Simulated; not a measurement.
Initial-state core-level shifts of neutral copernicium when its valence configuration changes from [Rn] 5f14 6d10 7s2. Calculated with a radial shooting solver on a logarithmic mesh with Libxc functionals: Dirac Kohn-Sham, BLYP, spin-unpolarised, spherical densities, finite nucleus; open shells are shared between the two j in proportion to 2j + 1; Fermi nuclear charge, rms radius 6.07 fm (estimated from 0.836 A^(1/3) + 0.57 fm). Shifts are changes of the shell-averaged eigenvalues in eV (positive: less bound); the change of the density at the nucleus, which sets a Mossbauer isomer shift, is in e/bohr^3, on a base of 3.5e+07.

[
 {"valence": "5f14 6d10 7s1 7p1", "2p": "-2.465", "3d": "-2.466", "4f": "-2.478", "6p": "-2.482", "density at nucleus": "-1499"},
 {"valence": "5f12 6d10 7s1 7p3", "2p": "-28.970", "3d": "-30.788", "4f": "-30.137", "6p": "-15.883", "density at nucleus": "+1287"},
 {"valence": "5f13 6d10 7s2 7p1", "2p": "-13.324", "3d": "-14.212", "4f": "-13.909", "6p": "-6.982", "density at nucleus": "+1568"},
 {"valence": "5f14 6d9.5 7s2 7p0.5", "2p": "-2.239", "3d": "-2.236", "4f": "-2.227", "6p": "-2.113", "density at nucleus": "+239"},
 {"valence": "5f14 6d10 7s1.5 7p0.5", "2p": "-1.303", "3d": "-1.303", "4f": "-1.310", "6p": "-1.314", "density at nucleus": "-725"},
 {"valence": "5f13.5 6d10 7s2 7p0.5", "2p": "-6.641", "3d": "-7.080", "4f": "-6.936", "6p": "-3.517", "density at nucleus": "+772"},
 {"valence": "5f14 6d10 7s0.5 7p1.5", "2p": "-3.542", "3d": "-3.544", "4f": "-3.562", "6p": "-3.561", "density at nucleus": "-2317"},
 {"valence": "5f12 6d10 7s2 7p2", "2p": "-26.926", "3d": "-28.741", "4f": "-28.080", "6p": "-13.873", "density at nucleus": "+3225"},
 {"valence": "5f14 6d9 7s2 7p1", "2p": "-4.393", "3d": "-4.386", "4f": "-4.365", "6p": "-4.116", "density at nucleus": "+485"}
]

Cost: 10 timed runs behind this took 0.16 to 0.18 s of wall time each (median 0.17 s), on one thread (processor not recorded).
